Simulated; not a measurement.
PBE against PBE0 for H3NSi3, multiplicity 1. Each level is taken at its own relaxed geometries (where no basis is named, def2-TZVP; correlated levels with the program's default frozen cores; DFT functionals carry a dispersion term only where D3 is named).

The structure compared is the lowest at PBE0 among those that both levels reach and that pass the checks made (modes over 15 cm⁻¹, clear bonding, no singlet with degenerate open orbitals and, where defined, T1 under 0.022 for singlets or 0.03 for open shells and <S²> within 0.1 of the pure value). Its geometry at PBE:

```xyz
7

N     -1.7500    -0.1070     0.0549
Si     1.5670     1.6969     0.9294
Si     1.9328    -0.2387    -0.2787
Si    -0.0924     0.2754     0.1756
H     -2.1045    -0.9287    -0.4239
H     -2.4785     0.4734     0.4600
H      2.9256    -1.1715    -0.9172
```
Charge 0, spin multiplicity 1.

At PBE another end (bonds 3 H–Si, 2 N–Si, 2 Si–Si; C1) lies 8.8 kcal/mol lower; it is left out because it fails a check (borderline bonding).

```json
[
 {"quantity": "N=[si]1[siH][siH]1 (Cs) above N[Si]1=[SiH][Si]1 (Cs) (kcal/mol)", "PBE": "23.5", "PBE0": "27.2", "MP2": "24.9", "PBE − PBE0": "-3.7"},
 {"quantity": "[SiH2]=[Si]1N=[SiH]1 (C1) above N[Si]1=[SiH][Si]1 (Cs) (kcal/mol)", "PBE": "35.7", "PBE0": "40.6", "MP2": "-", "PBE − PBE0": "-4.9"},
 {"quantity": "mean N–H bond (Å)", "PBE": "1.015", "PBE0": "1.007", "MP2": "1.009", "PBE − PBE0": "+0.009"},
 {"quantity": "mean N–Si bond (Å)", "PBE": "1.705", "PBE0": "1.689", "MP2": "1.693", "PBE − PBE0": "+0.016"},
 {"quantity": "mean Si–H bond (Å)", "PBE": "1.504", "PBE0": "1.491", "MP2": "1.484", "PBE − PBE0": "+0.013"},
 {"quantity": "shortest Si–Si bond (Å)", "PBE": "2.138", "PBE0": "2.121", "MP2": "2.133", "PBE − PBE0": "+0.018"},
 {"quantity": "longest Si–Si bond (Å)", "PBE": "2.311", "PBE0": "2.289", "MP2": "2.301", "PBE − PBE0": "+0.022"},
 {"quantity": "highest mode (cm⁻¹)", "PBE": "3588", "PBE0": "3708", "MP2": "3690", "PBE − PBE0": "-119"},
 {"quantity": "harmonic zero-point energy (kcal/mol)", "PBE": "22.08", "PBE0": "23.03", "MP2": "23.01", "PBE − PBE0": "-0.95"}
]
```

A dash: that level gave no like point that passes the checks.

Energy differences are electronic, without zero-point terms. The ab initio and DFT runs are restricted. MP2 started from a stationary point reached with PBE0/def2-TZVP. Only some starts were tried; other isomers or loose complexes may lie lower. Modes are matched by rank, not by symmetry. 

PBE0 is itself an approximate functional, so these are differences between two approximations. Differences are taken before rounding.
Bonds are judged by distance (1.2 times the sum of covalent radii, 1.32 for bridging hydrogen, 1.5 where pieces are held stiffly; atoms across a flat four-ring of two O, N, S or halogen bridges, and doubly bridged s-block atoms, are not joined).
